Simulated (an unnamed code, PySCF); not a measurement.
Gas-phase reaction R1 → P1, each structure at its B3LYP-D3(BJ)/def2-TZVP stationary point, reached from a drawn start; harmonic modes at that level show minima.
R1, H6INSi (SMILES N.[SiH3]I) (charge 0, multiplicity 1):
| atom | x (Å) | y (Å) | z (Å) |
|---|---|---|---|
| Si | 0.6287 | 0.6741 | 0.5920 |
| I | 2.0783 | 2.2286 | 1.9573 |
| H | 1.5860 | 0.1225 | -0.3784 |
| H | -0.3797 | 1.5900 | 0.0380 |
| H | 0.1382 | -0.2708 | 1.6065 |
| N | -0.8555 | -0.9173 | -0.8056 |
| H | -0.8612 | -0.6475 | -1.7833 |
| H | -0.5202 | -1.8730 | -0.7504 |
| H | -1.8148 | -0.9067 | -0.4762 |
P1, H6INSi (SMILES I.N[SiH3]) (charge 0, multiplicity 1):
```json
[
 {"atom": "Si", "x (Å)": "1.0348", "y (Å)": "0.4987", "z (Å)": "0.3130"},
 {"atom": "I", "x (Å)": "-3.2469", "y (Å)": "-0.0804", "z (Å)": "0.6248"},
 {"atom": "H", "x (Å)": "2.4651", "y (Å)": "0.4290", "z (Å)": "-0.0762"},
 {"atom": "H", "x (Å)": "0.5425", "y (Å)": "1.8729", "z (Å)": "0.0905"},
 {"atom": "H", "x (Å)": "0.9017", "y (Å)": "0.0998", "z (Å)": "1.7284"},
 {"atom": "N", "x (Å)": "-0.0013", "y (Å)": "-0.5673", "z (Å)": "-0.6137"},
 {"atom": "H", "x (Å)": "-0.1164", "y (Å)": "-0.3655", "z (Å)": "-1.5986"},
 {"atom": "H", "x (Å)": "0.1262", "y (Å)": "-1.5637", "z (Å)": "-0.4915"},
 {"atom": "H", "x (Å)": "-1.7056", "y (Å)": "-0.3235", "z (Å)": "0.0233"}
]
```

P less R. No zero-point or thermal terms; no spin–orbit coupling. One arrangement of each flexible species, with no search for the lowest. No counterpoise correction.

Cores are frozen in the correlated methods. In cc and def2 sets filled d and f shells under p-block atoms count as core.

The values were computed with the unnamed code; PySCF for the D3/D4 terms. Each number belongs to the level named beside it. Elements past Kr take the def2 small-core potentials, without spin–orbit coupling.

### Question
One of these levels gives 0.454 eV for the reaction energy. Which one is it?
(A) B2PLYP-D3(BJ)/def2-TZVPPD
(B) BLYP/def2-TZVPPD
(C) HF/def2-QZVPPD

### Answer
A, B2PLYP-D3(BJ)/def2-TZVPPD. The others give 0.540 (HF/def2-QZVPPD), 0.384 (BLYP/def2-TZVPPD)
